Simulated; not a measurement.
Reactions of `CO[SiH](Cl)[GeH3]`.

Calculated with an electronic-structure code (gas phase, PBE0-D4/def2-TZVP geometries, no zero-point term in ΔE). CCSD(T)/CBS adds triple-zeta CCSD(T) − MP2 to the extrapolated MP2 energy (def2 sets, frozen cores). This one scheme is used for every species. Triplets are unrestricted, without spin–orbit coupling. For Ge outer-core shells are correlated without core-valence functions, which leaves a few kJ/mol of doubt a bond. Scalar relativity is left out up to krypton. Each species was taken in one conformer, which may not be the lowest.

Problem. Order these by ΔE at CCSD(T)/CBS, lowest first. (Estimate.)
A. `CO[SiH](Cl)[GeH3]` + `C[S][GeH3]` → `CO[SiH](Cl)SC` + `[GeH3][GeH3]`
B. `CO[SiH](Cl)[GeH3]` + `O[SiH3]` → `CO[SiH](Cl)O[SiH3]` + GeH₄
C. `CO[SiH](Cl)[GeH3]` + H₂ → `CO[SiH2]Cl` + GeH₄
D. `CO[SiH](Cl)[GeH3]` + HCl → `Cl[SiH](Cl)[GeH3]` + CH₃OH
E. `CO[SiH](Cl)[GeH3]` → `[CH2]` (triplet) + `O[SiH](Cl)[GeH3]`
F. `CO[SiH](Cl)[GeH3]` + HCl → `[Cl][GeH3]` + `CO[SiH2]Cl`
G. `CO[SiH](Cl)[GeH3]` + `CN(C)BF` → `C[N]([GeH3])BF` + `CO[SiH](C)Cl`
H. `CO[SiH](Cl)[GeH3]` → `Cl[SiH2][GeH3]` + `C=O`

Solution. B (-1.38 eV), G (-0.76 eV), F (-0.67 eV), A (-0.53 eV), C (-0.17 eV), D (-0.03 eV), H (+2.08 eV), E (+3.88 eV).

Largest T1 diagnostic: 0.015, for `C=O`.

Wall-clock times of runs on species here: PBE0-D4/def2-TZVP vibrational analysis (16 runs), 0.15 s to 2.8 min each. They ran on 2 to 4 threads of various AMD EPYC and Intel Xeon processors (where recorded). Some shared hosts; development build.
